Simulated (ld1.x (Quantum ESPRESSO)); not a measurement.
Building the PAW potential for Er (Z = 68) (LDA (PZ), scalar-relativistic).

Input for ld1.x (Quantum ESPRESSO) 7.5:

```
&input
   title='Er', zed=68., rel=1, dft='PZ', iswitch=3,
   config='[Xe] 4f12 5d0 6s1.5 6p0',
   nld=4, rlderiv=3.80, eminld=-6.0, emaxld=5.0, deld=0.02
 /
 &inputp
   pseudotype=3, lpaw=.true., tm=.true., lloc=-1, rcloc=3.25,
   nlcc=.true., new_core_ps=.true., rcore=0.95,
   which_augfun='BESSEL', rmatch_augfun=1.15,
   file_pseudopw='Er.UPF', file_wfcaegen='ae.wfc', file_wfcncgen='nc.wfc', file_beta='beta', file_chi='chi', file_wfcusgen='us.wfc'
 /
8
5S  1  0   2.00   0.00  1.75  2.00  0.0
6S  2  0   1.50   0.00  1.75  2.00  0.0
5P  2  1   6.00   0.00  1.95  2.35  0.0
6P  3  1   0.00   0.00  1.95  2.35  0.0
5D  3  2   0.00   0.00  2.50  3.50  0.0
5D  3  2   0.00   2.40  2.50  3.50  0.0
4F  4  3  12.00   0.00  1.15  1.25  0.0
4F  4  3   0.00   1.20  1.15  1.25  0.0
 &test
   configts(1)='4f12 5s2 5p6 5d0 6s1.5 6p0'
 /
```

Command:

```bash
ld1.x < Er.in > Er.out
```

Resulting log (shortened: banner, matrices, multipoles, cross overlaps and the repeated all-electron block are left out):

```
Program LD1 v.7.5
     --------------------------- All-electron run ----------------------------

     Er
     scalar relativistic calculation

     atomic number is 68.00
     dft =PZ   lsd =0 sic =0 latt =0  beta=0.20 tr2=1.0E-14
     Exchange-correlation= PZ
                           (   1   1   0   0   0   0   0)
     mesh =1267 r(mesh) = 100.03222 a.u. xmin = -7.00 dx = 0.01250
     1 Ry =  13.60569312 eV, c = 137.03599908

     n l     nl                  e(Ry)          e(Ha)          e(eV)
     1 0     1S 1( 2.00)     -4213.5788     -2106.7894    -57328.6598
     2 0     2S 1( 2.00)      -708.1401      -354.0700     -9634.7367
     2 1     2P 1( 6.00)      -626.5881      -313.2940     -8525.1650
     3 0     3S 1( 2.00)      -158.8061       -79.4030     -2160.6666
     3 1     3P 1( 6.00)      -134.0019       -67.0010     -1823.1892
     4 0     4S 1( 2.00)       -31.4679       -15.7339      -428.1421
     4 1     4P 1( 6.00)       -23.3063       -11.6532      -317.0988
     3 2     3D 1(10.00)      -102.8997       -51.4498     -1400.0212
     5 0     5S 1( 2.00)        -4.0591        -2.0296       -55.2274
     5 1     5P 1( 6.00)        -2.1849        -1.0925       -29.7273
     4 2     4D 1(10.00)       -12.3751        -6.1875      -168.3714
     4 3     4F 1(12.00)        -0.4801        -0.2401        -6.5324
     5 2     5D 1( 0.00)        -0.2840        -0.1420        -3.8635
     6 0     6S 1( 1.50)        -0.4835        -0.2418        -6.5784
     6 1     6P 1( 0.00)        -0.2430        -0.1215        -3.3065

     final scf error:  4.1E-15 reached in  46 iterations

     Etot =  -26156.031324 Ry,  -13078.015662 Ha, -355870.935505 eV

     Ekin =   28354.391035 Ry,   14177.195517 Ha,  385781.143111 eV
     Encl =  -64196.231797 Ry,  -32098.115899 Ha, -873434.229489 eV
     Eh   =   10224.391890 Ry,    5112.195945 Ha,  139109.938423 eV
     Exc  =    -538.582451 Ry,    -269.291225 Ha,   -7327.787550 eV

     normalization and overlap integrals

     s(1S/1S) =  1.000000  <r> =   0.0204  <r2> =    0.0006  r(max) =   0.0128
     s(2S/2S) =  1.000000  <r> =   0.0865  <r2> =    0.0088  r(max) =   0.0728
     s(2P/2P) =  1.000000  <r> =   0.0767  <r2> =    0.0072  r(max) =   0.0596
     s(3S/3S) =  1.000000  <r> =   0.2256  <r2> =    0.0581  r(max) =   0.2081
     s(3P/3P) =  1.000000  <r> =   0.2247  <r2> =    0.0585  r(max) =   0.2030
     s(4S/4S) =  1.000000  <r> =   0.5084  <r2> =    0.2919  r(max) =   0.4750
     s(4P/4P) =  1.000000  <r> =   0.5394  <r2> =    0.3312  r(max) =   0.4931
     s(3D/3D) =  1.000000  <r> =   0.2039  <r2> =    0.0488  r(max) =   0.1662
     s(5S/5S) =  1.000000  <r> =   1.2524  <r2> =    1.7694  r(max) =   1.1113
     s(5P/5P) =  1.000000  <r> =   1.4971  <r2> =    2.5607  r(max) =   1.2751
     s(4D/4D) =  1.000000  <r> =   0.5840  <r2> =    0.3963  r(max) =   0.5120
     s(4F/4F) =  1.000000  <r> =   0.8296  <r2> =    0.9619  r(max) =   0.5056
     s(5D/5D) =  1.000000  <r> =   3.0359  <r2> =   11.4479  r(max) =   2.0503
     s(6S/6S) =  1.000000  <r> =   3.7533  <r2> =   15.9485  r(max) =   3.2155
     s(6P/6P) =  1.000000  <r> =   5.0708  <r2> =   29.1959  r(max) =   4.3405

     ------------------------ End of All-electron run ------------------------

     --------------------- Generating PAW atomic setup --------------------

      Generating local potential from pseudized AE potential:
      Matching radius rcloc =   3.2500

      Local pseudo, rcloc= 3.256 Estimated cut-off energy=     2.22 Ry

      Computing core charge for nlcc:

       r > 0.96 : true rho core
      Core charge pseudized with two Bessel functions
      Integrated core pseudo-charge :  17.04
      Wfc-us  5S rcutus= 2.025  Estimated cut-off energy=    13.42 Ry
      Wfc-us  6S rcutus= 2.025  Estimated cut-off energy=    27.07 Ry
      Wfc-us  5P rcutus= 2.353  Estimated cut-off energy=    15.34 Ry
      Wfc-us  6P rcutus= 2.353  Estimated cut-off energy=    28.38 Ry
      Wfc-us  5D rcutus= 3.510  Estimated cut-off energy=     9.32 Ry
      Wfc-us  5D rcutus= 3.510  Estimated cut-off energy=    10.76 Ry
      Wfc-us  4F rcutus= 1.259  Estimated cut-off energy=   100.12 Ry
      Wfc-us  4F rcutus= 1.259  Estimated cut-off energy=   152.35 Ry

     Required augmentation: BESSEL   radius:    1.150000
     Suggested rho cutoff for augmentation: 116.15 Ry

     Estimated PAW energy = -869.437533 Ryd

     ------------------- End of pseudopotential generation -------------------

     Computing logarithmic derivative in   3.80670
     Computing logarithmic derivative in   3.80670
     Computing the partial wave expansion
     R is outside the sphere for l=    0 j= 0.00
     R is outside the sphere for l=    0 j= 0.00
     R is outside the sphere for l=    1 j= 0.00
     R is outside the sphere for l=    1 j= 0.00
     R is outside the sphere for l=    2 j= 0.00
     R is outside the sphere for l=    2 j= 0.00
     R is outside the sphere for l=    3 j= 0.00
     R is outside the sphere for l=    3 j= 0.00

     ---------------------- Testing the pseudopotential ----------------------

     Er
     scalar relativistic calculation

     atomic number is 68.00   valence charge is 22.00
     dft = SLA  PZ   NOGX NOGC   lsd =0 sic =0 latt =0  beta=0.20 tr2=1.0E-14
     mesh =1267 r(mesh) = 100.03222 xmin = -7.00 dx = 0.01250

     n l     nl             e AE (Ry)        e PS (Ry)    De AE-PS (Ry)
     4 3     4F   1(12.00)       -0.48012       -0.48019        0.00006
     1 0     5S   1( 2.00)       -4.05914       -4.05919        0.00005
     2 1     5P   1( 6.00)       -2.18492       -2.18497        0.00005
     3 2     5D   1( 0.00)       -0.28396       -0.28399        0.00003
     2 0     6S   1( 1.50)       -0.48351       -0.48353        0.00002
     3 1     6P   1( 0.00)       -0.24303       -0.24305        0.00002

     eps = 7.7E-15  iter =  8

     Etot =  -26156.031324 Ry,  -13078.015662 Ha, -355870.935505 eV
     Etotps =  -869.437539 Ry,    -434.718770 Ha,  -11829.300349 eV

     Ekin =     718.259904 Ry,     359.129952 Ha,    9772.423839 eV
     Encl =   -1417.671503 Ry,    -708.835752 Ha,  -19288.403425 eV
     Ehrt =     368.556418 Ry,     184.278209 Ha,    5014.465524 eV
     Ecxc =    -538.582358 Ry,    -269.291179 Ha,   -7327.786288 eV
     (Ecc =     -52.275508 Ry,     -26.137754 Ha,    -711.244525 eV)

     ---------------------- End of pseudopotential test ----------------------
```

Generation and configuration tests took about 2.7 s on one core of a shared server CPU.
